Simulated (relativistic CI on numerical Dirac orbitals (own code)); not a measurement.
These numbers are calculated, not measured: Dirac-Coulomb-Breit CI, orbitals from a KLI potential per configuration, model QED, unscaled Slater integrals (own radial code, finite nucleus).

The strongest absorption lines from the ground level of an ion, among the configurations computed and to levels below about 3180 eV (vacuum wavelength in Å, gf): 5.1617 (0.13), 7.1681 (0.9), 12.671 (2), 28.034 (1.6), 44.617 (0.043).

(1) Which ion is it?
A. Sg70+
B. Sg72+
C. Fm64+
D. Og82+

Answers

(1) A. Sg70+ has 36 electrons and the ground level 4s2 4p6 1S_0; the strongest line goes to 4s2 4p5 4d 3D°_1. The pattern of lines fixes the number of electrons, and along that sequence the line energies rise steadily with the charge (about as its square where n changes within one kind of shell, about linearly where n is kept but much faster in heavy ions where fine structure, which grows about as Z⁴, sets the gap, and irregularly where shells cross), which fixes Z. Configurations outside the model, such as inner-shell arrays, can give stronger lines. At this charge energies of transitions that change n are usually good to better than 1 %, and those within a shell (Δn = 0) to a few per cent.

LS names give the leading component of a level, which can be under half, so a name can repeat, a term be missing and a line seem to break the LS rules.

The calculation behind this took 0.91 s of wall time on one thread of Intel Xeon 6975P-C (Granite Rapids). The host was shared with other jobs, which can slow a run.
